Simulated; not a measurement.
Reactions of BrH$_{2}$MgN, SMILES `[NH2][Mg][Br]`.

Calculated with an electronic-structure code (gas phase, PBE0-D4/def2-TZVP geometries, no zero-point term in ΔE). CBS: MP2 limit from def2 TZ/QZ plus the TZ coupled-cluster correction, frozen cores. This one scheme is used for every species. def2 core potentials past Kr. For Br, Ge, In, Mg, Se outer-core shells are correlated without core-valence functions, which leaves a few kJ/mol of doubt a bond. Scalar relativity is left out up to krypton. One conformer a species, not always the lowest.

| reaction | CCSD/CBS(def2) (kJ/mol) | HF/CBS(def2) (kJ/mol) |
| --- | --- | --- |
| `[NH2][Mg][Br]` + `C[CH2][Al]([CH3])[OH]` → `C[CH2][Mg][Br]` + `[CH3][Al]([NH2])[OH]` | -23 | -23 |
| `[NH2][Mg][Br]` + `[OH][InH][Cl]` → `[NH2][Mg][Cl]` + `[OH][InH][Br]` | -4 | 0 |
| `[NH2][Mg][Br]` + `OC(O)[SiH3]` → `[NH2][Mg][OH]` + `OC([SiH3])Br` | 73 | 104 |
| `[NH2][Mg][Br]` + `C[N](C)[Ge][OH]` → `C[N](C)[Mg][NH2]` + `[OH][Ge][Br]` | 98 | 106 |
| `[NH2][Mg][Br]` + H–F → `[NH2][Mg][F]` + HBr | 35 | 44 |
| `[NH2][Mg][Br]` + `[Br][Al]1[SiH2][S]1` → `[Br][Mg][Br]` + `[NH2][Al]1[SiH2][S]1` | -77 | -95 |
| `[NH2][Mg][Br]` + H₂O → `[NH2][Mg][OH]` + HBr | 96 | 112 |
| `[NH2][Mg][Br]` + `FC=[Se]` → `[MgH][Br]` + `NC(F)=[Se]` | 36 | 8 |
| `[NH2][Mg][Br]` + `CNC` → `C[N](C)[Mg][NH2]` + HBr | 171 | 203 |
| `[NH2][Mg][Br]` + `[BH2][GeH]([CH3])[F]` → `[F][Mg][Br]` + `[BH2][GeH]([CH3])[NH2]` | -52 | -45 |

**Question.** Give the CCSD(T)/CBS values in the same order. (An estimate is asked.)

**Answer.** The program gave: -23, -4, 69, 98, 34, -75, 94, 38, 166, -53 kJ/mol.

Largest T1 diagnostic: 0.016, for `FC=[Se]`.

Wall-clock times of runs on species here (2 to 14 atoms): PBE0-D4/def2-TZVP relaxation (27 runs), 0.76 to 56 s each; PBE0-D4/def2-TZVP vibrational analysis (26 runs), 0.8 s to 3 min each. They ran on 2 to 4 threads of various AMD EPYC, Arm Neoverse and Intel Xeon processors (where recorded). Some hosts were shared, and the program was a development build.
